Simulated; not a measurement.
`[Cl][Zn][Cl]` + HBr → `[Cl][Zn][Br]` + HCl at 700 K and 1 bar (ligand exchange at a Zn–Cl bond).

Gas-phase electronic energies from the program, PBE0-D4/def2-TZVP geometries. CCSD(T)/CBS is the MP2 limit (def2-TZVPP, def2-QZVPP) plus CCSD(T) − MP2 in def2-TZVPP, frozen cores. This one scheme is used for every species. For Br outer-core shells are correlated without core-valence functions, which leaves a few kJ/mol of doubt a bond. Scalar relativity is left out up to krypton.

| species | CCSD(T)/CBS energy (Eh) | H − E (kJ/mol) | S (J/(mol·K)) |
| --- | --- | --- | --- |
| `[Cl][Zn][Cl]` | -2698.04832 | 44.5 | 327.5 |
| HBr | -2573.91920 | 36.5 | 223.7 |
| `[Cl][Zn][Br]` | -4811.59312 | 44.3 | 345.5 |
| HCl | -460.38127 | 38.4 | 211.8 |

H − E and S are ideal-gas, rigid-rotor, harmonic terms from PBE0-D4/def2-TZVP. 1 Eh = 2625.50 kJ/mol, R = 8.31446 J/(mol·K).

Task: By hand: ΔE, ΔH, ΔS and ΔG.

Result: ΔE = (-4811.59312) + (-460.38127) − (-2698.04832) − (-2573.91920) = -0.00687 Eh = -18.0 kJ/mol. Δ(H − E) = 44.3 + 38.4 − 44.5 − 36.5 = 1.7, so ΔH = -16.3 kJ/mol. ΔS = 345.5 + 211.8 − 327.5 − 223.7 = 6.1 J/(mol·K). ΔG = -16.3 − 700 × (6.1)/1000 = -20.6 kJ/mol.

Task: By hand: the equilibrium constant, and the temperature at which ΔG would vanish if ΔH and ΔS stayed fixed.

Result: log₁₀ K = −ΔG/(RT ln 10) = 1.5. ΔH and −TΔS have one sign here, so there is no such temperature.

The number of gas molecules stays the same, so ΔS is small and ΔH decides. A doubt of 5 kJ/mol in ΔE shifts log₁₀ K by 0.4 here. These are equilibria of isolated gas molecules and say nothing of rates. Largest T1 diagnostic: 0.013 (customary marks: 0.02 for closed shells, 0.045 for open ones).

Wall-clock times of runs on species here (2 to 3 atoms): CCSD(T)/def2-TZVPP single point (2 runs), 0.25 to 0.89 s each on 2 threads; PBE0-D4/def2-TZVPP single point (4 runs), 0.2 to 1.6 s each on 2 to 4 threads; CCSD(T)/def2-QZVPP single point (2 runs), 0.95 to 6.5 s each on 2 threads; PBE0-D4/def2-TZVP vibrational analysis (4 runs), 1.5 to 23 s each on 2 to 4 threads. They ran on AMD EPYC 7R13 or Arm Neoverse V2 (where recorded). Some hosts were shared with other jobs. The program was a development build.
